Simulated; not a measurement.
Harmonic frequencies (cm⁻¹) at PBE0-D4/def2-TZVP from the program: 35, 73, 88, 127, 178, 237, 275, 301, 366, 467, 542, 614, 725, 778, 815, 850, 883, 939, 1020, 1166, 1245, 1372, 1928, 2203, 2552, 2633, 3586.

Each molecule was computed in one conformer, which needn't be the lowest.

(1) Which molecule is it?
A. `C=N/C(O)=N\C`
B. `B[NH][AlH][SiH](F)Cl`
C. `[NH2][GeH2][B](O)O`
D. `[SiH3]CS[SiH3]`

Answers

(1) B.

Wall times of runs on species here: PBE0-D4/def2-TZVP vibrational analysis (4 runs), 2.1 to 4.1 min each. They ran on 4 threads of AMD EPYC 7B13 or Arm Neoverse V1 (where recorded). Some shared hosts; development build.
